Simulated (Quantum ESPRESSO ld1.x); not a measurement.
Input file for ld1.x (Quantum ESPRESSO 7.5):

```
 &input
    atom='Bk',
    iswitch=1,
    rel=2,
    dft='SLA-PW-RW86-PBC',
    config='[Rn] 5f9 7s1',
    rel_dist='average',
    verbosity='high',
    lsmall=.true.,
    prefix='ld1',
    max_out_wfc=37,
    file_charge='ld1.rho',
 /
```

Command: `OMP_NUM_THREADS=1 ld1.x < ld1.in > ld1.out`

It prints (banner and zero overlaps left out):

```
     Program LD1 v.7.5 starts

     --------------------------- All-electron run ----------------------------

     dirac relativistic calculation

     atomic number is 97.00
     dft =SLA-PW-RW86-PBC   lsd =0 sic =0 latt =0  beta=0.20 tr2=1.0E-14
     Exchange-correlation= SLA-PW-RW86-PBC
                           (   1   4  13   4   0   0   0)
     mesh =2149 r(mesh) = 100.41273 a.u. xmin = -8.00 dx = 0.00800
     1 Ry =  13.60569312 eV, c = 137.03599908

     n l j   nl                  e(Ry)          e(Ha)          e(eV)
     Spin orbit split results
     1 0 0.5 1S 1( 2.00)   -9705.584959409   -4852.792479704-132051.2105369
     2 0 0.5 2S 1( 2.00)   -1849.903533899    -924.951766950 -25169.2197894
     2 1 0.5 2P 1( 2.00)   -1785.703334478    -892.851667239 -24295.7315776
     2 1 1.5 2P 1( 4.00)   -1417.861040747    -708.930520373 -19290.9822114
     3 0 0.5 3S 1( 2.00)    -475.095898618    -237.547949309  -6464.0090006
     3 1 0.5 3P 1( 2.00)    -446.087825379    -223.043912690  -6069.3340580
     3 1 1.5 3P 1( 4.00)    -360.135011067    -180.067505533  -4899.8864434
     4 0 0.5 4S 1( 2.00)    -125.091659830     -62.545829915  -1701.9587359
     4 1 0.5 4P 1( 2.00)    -111.839898821     -55.919949411  -1521.6593423
     4 1 1.5 4P 1( 4.00)     -88.857343603     -44.428671801  -1208.9657488
     3 2 1.5 3D 1( 4.00)    -315.595884282    -157.797942141  -4293.9007524
     3 2 2.5 3D 1( 6.00)    -298.747778250    -149.373889125  -4064.6705920
     5 0 0.5 5S 1( 2.00)     -28.668905907     -14.334452954   -390.0603359
     5 1 0.5 5P 1( 2.00)     -23.343906582     -11.671953291   -317.6100293
     5 1 1.5 5P 1( 4.00)     -17.603842988      -8.801921494   -239.5124855
     4 2 1.5 4D 1( 4.00)     -68.208156293     -34.104078146   -928.0192430
     4 2 2.5 4D 1( 6.00)     -64.070609367     -32.035304684   -871.7250493
     6 0 0.5 6S 1( 2.00)      -4.444785675      -2.222392837    -60.4743899
     5 2 1.5 5D 1( 4.00)      -9.876705562      -4.938352781   -134.3794249
     5 2 2.5 5D 1( 6.00)      -9.022759900      -4.511379950   -122.7609023
     4 3 2.5 4F 1( 6.00)     -36.914162247     -18.457081124   -502.2427634
     4 3 3.5 4F 1( 8.00)     -35.788580961     -17.894290480   -486.9284499
     6 1 0.5 6P 1( 2.00)      -2.896663206      -1.448331603    -39.4111107
     6 1 1.5 6P 1( 4.00)      -2.016720567      -1.008360283    -27.4388811
     5 3 2.5 5F 1( 3.86)      -0.792019363      -0.396009681    -10.7759724
     5 3 3.5 5F 1( 5.14)      -0.685135914      -0.342567957     -9.3217490
     7 0 0.5 7S 1( 1.00)      -0.697808166      -0.348904083     -9.4941638
     Averaged results
     1 0     1S 1( 2.00)   -9705.584959409   -4852.792479704-132051.2105369
     2 0     2S 1( 2.00)   -1849.903533899    -924.951766950 -25169.2197894
     2 1     2P 1( 6.00)   -1540.475138657    -770.237569329 -20959.2320002
     3 0     3S 1( 2.00)    -475.095898618    -237.547949309  -6464.0090006
     3 1     3P 1( 6.00)    -388.785949171    -194.392974585  -5289.7023150
     4 0     4S 1( 2.00)    -125.091659830     -62.545829915  -1701.9587359
     4 1     4P 1( 6.00)     -96.518195342     -48.259097671  -1313.1969466
     3 2     3D 1(10.00)    -305.487020663    -152.743510331  -4156.3626562
     5 0     5S 1( 2.00)     -28.668905907     -14.334452954   -390.0603359
     5 1     5P 1( 6.00)     -19.517197519      -9.758598760   -265.5450001
     4 2     4D 1(10.00)     -65.725628137     -32.862814069   -894.2427268
     6 0     6S 1( 2.00)      -4.444785675      -2.222392837    -60.4743899
     5 2     5D 1(10.00)      -9.364338165      -4.682169082   -127.4083114
     4 3     4F 1(14.00)     -36.270972941     -18.135486470   -493.4917271
     6 1     6P 1( 6.00)      -2.310034780      -1.155017390    -31.4296243
     5 3     5F 1( 9.00)      -0.730943106      -0.365471553     -9.9449876
     7 0     7S 1( 1.00)      -0.697808166      -0.348904083     -9.4941638

     final scf error:  8.2E-15 reached in  44 iterations

     Etot =  -64466.038726 Ry,  -32233.019363 Ha, -877105.139760 eV

     Ekin =   81770.095610 Ry,   40885.047805 Ha, 1112538.827508 eV
     Encl = -168971.869760 Ry,  -84485.934880 Ha,-2298979.406372 eV
     Eh   =   23802.206255 Ry,   11901.103127 Ha,  323845.513951 eV
     Exc  =   -1066.470831 Ry,    -533.235415 Ha,  -14510.074847 eV

     normalization and overlap integrals

     s(1S/1S) =  1.000000  <r> =   0.0126  <r2> =    0.0002  r(max) =   0.0074
     LC norm =  0.85504421 + SC norm =  0.14495579 =  1.00000000
     s(2S/2S) =  1.000000  <r> =   0.0519  <r2> =    0.0033  r(max) =   0.0446
     LC norm =  0.96548321 + SC norm =  0.03451679 =  1.00000000
     s(2P/2P) =  1.000000  <r> =   0.0417  <r2> =    0.0022  r(max) =   0.0321
     LC norm =  0.96537821 + SC norm =  0.03462179 =  1.00000000
     s(2P/2P) =  1.000000  <r> =   0.0527  <r2> =    0.0034  r(max) =   0.0411
     LC norm =  0.97142928 + SC norm =  0.02857072 =  1.00000000
     s(3S/3S) =  1.000000  <r> =   0.1356  <r2> =    0.0212  r(max) =   0.1261
     LC norm =  0.98806378 + SC norm =  0.01193622 =  1.00000000
     s(3P/3P) =  1.000000  <r> =   0.1270  <r2> =    0.0190  r(max) =   0.1164
     LC norm =  0.98812241 + SC norm =  0.01187759 =  1.00000000
     s(3P/3P) =  1.000000  <r> =   0.1466  <r2> =    0.0250  r(max) =   0.1355
     LC norm =  0.98990348 + SC norm =  0.01009652 =  1.00000000
     s(4S/4S) =  1.000000  <r> =   0.2932  <r2> =    0.0972  r(max) =   0.2806
     LC norm =  0.99558384 + SC norm =  0.00441616 =  1.00000000
     s(4P/4P) =  1.000000  <r> =   0.2909  <r2> =    0.0964  r(max) =   0.2762
     LC norm =  0.99569421 + SC norm =  0.00430579 =  1.00000000
     s(4P/4P) =  1.000000  <r> =   0.3285  <r2> =    0.1226  r(max) =   0.3114
     LC norm =  0.99637143 + SC norm =  0.00362857 =  1.00000000
     s(3D/3D) =  1.000000  <r> =   0.1261  <r2> =    0.0187  r(max) =   0.1041
     LC norm =  0.99001557 + SC norm =  0.00998443 =  1.00000000
     s(3D/3D) =  1.000000  <r> =   0.1317  <r2> =    0.0202  r(max) =   0.1092
     LC norm =  0.99044448 + SC norm =  0.00955552 =  1.00000000
     s(5S/5S) =  1.000000  <r> =   0.6019  <r2> =    0.4051  r(max) =   0.5765
     LC norm =  0.99851387 + SC norm =  0.00148613 =  1.00000000
     s(5P/5P) =  1.000000  <r> =   0.6226  <r2> =    0.4353  r(max) =   0.5905
     LC norm =  0.99861702 + SC norm =  0.00138298 =  1.00000000
     s(5P/5P) =  1.000000  <r> =   0.7023  <r2> =    0.5536  r(max) =   0.6605
     LC norm =  0.99886392 + SC norm =  0.00113608 =  1.00000000
     s(4D/4D) =  1.000000  <r> =   0.3233  <r2> =    0.1204  r(max) =   0.2992
     LC norm =  0.99659112 + SC norm =  0.00340888 =  1.00000000
     s(4D/4D) =  1.000000  <r> =   0.3343  <r2> =    0.1285  r(max) =   0.3089
     LC norm =  0.99675030 + SC norm =  0.00324970 =  1.00000000
     s(6S/6S) =  1.000000  <r> =   1.3328  <r2> =    1.9877  r(max) =   1.2132
     LC norm =  0.99964270 + SC norm =  0.00035730 =  1.00000000
     s(5D/5D) =  1.000000  <r> =   0.7743  <r2> =    0.6809  r(max) =   0.7042
     LC norm =  0.99907256 + SC norm =  0.00092744 =  1.00000000
     s(5D/5D) =  1.000000  <r> =   0.8019  <r2> =    0.7304  r(max) =   0.7271
     LC norm =  0.99912680 + SC norm =  0.00087320 =  1.00000000
     s(4F/4F) =  1.000000  <r> =   0.3190  <r2> =    0.1185  r(max) =   0.2611
     LC norm =  0.99709398 + SC norm =  0.00290602 =  1.00000000
     s(4F/4F) =  1.000000  <r> =   0.3243  <r2> =    0.1224  r(max) =   0.2653
     LC norm =  0.99715991 + SC norm =  0.00284009 =  1.00000000
     s(6P/6P) =  1.000000  <r> =   1.4946  <r2> =    2.5189  r(max) =   1.3248
     LC norm =  0.99971880 + SC norm =  0.00028120 =  1.00000000
     s(6P/6P) =  1.000000  <r> =   1.7683  <r2> =    3.5358  r(max) =   1.5300
     LC norm =  0.99980196 + SC norm =  0.00019804 =  1.00000000
     s(5F/5F) =  1.000000  <r> =   1.2193  <r2> =    1.8660  r(max) =   0.8881
     LC norm =  0.99957158 + SC norm =  0.00042842 =  1.00000000
     s(5F/5F) =  1.000000  <r> =   1.2704  <r2> =    2.0491  r(max) =   0.9096
     LC norm =  0.99959653 + SC norm =  0.00040347 =  1.00000000
     s(7S/7S) =  1.000000  <r> =   3.5990  <r2> =   14.5196  r(max) =   3.1433
     LC norm =  0.99995456 + SC norm =  0.00004544 =  1.00000000

     LC charge = 95.14192157 + SC charge =  0.85807843 = 96.00000000

     ------------------------ End of All-electron run ------------------------
```

Run on one thread of a shared host, so times are rough (Intel(R) Xeon(R) Processor @ 2.60GHz): 1 s of CPU time, 1.1 s wall, 44 iterations on 2149 mesh points.
